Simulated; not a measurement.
Task: Ionisation ladder of actinium, from Ac2+ to Ac5+. Each ion is in the ground configuration listed by NIST, and IE = E(next ion) - E(this ion). Method: scalar-relativistic Kohn-Sham, PBE, spin-unpolarised, spherical densities, point nucleus; computed with a radial shooting solver on a logarithmic mesh with Libxc functionals.

| species | configuration | IE, Delta-SCF (eV) | <r> HOMO (bohr) |
|---|---|---|---|
| Ac2+ | [Rn] 7s1 | ? | 3.70 |
| Ac3+ | [Rn] | ? | 1.92 |
| Ac4+ | [Hg] 6p5 | 58.282 | 1.87 |
| Ac5+ | [Hg] 6p4 | 70.180 | 1.82 |

Estimate the withheld Delta-SCF values.

Result: Ac2+: 17.533 eV (NIST 17.44); Ac3+: 46.804 eV (NIST 45).

Beside tabulated values, note that spin-unpolarised runs miss the spin-polarisation part of the exchange energy of open shells, and scalar-relativistic runs lack spin-orbit coupling.

Time and hardware: 5 timed runs behind this took 0.13 to 2.6 s of wall time each (median 0.13 s), on one thread (processor not recorded).
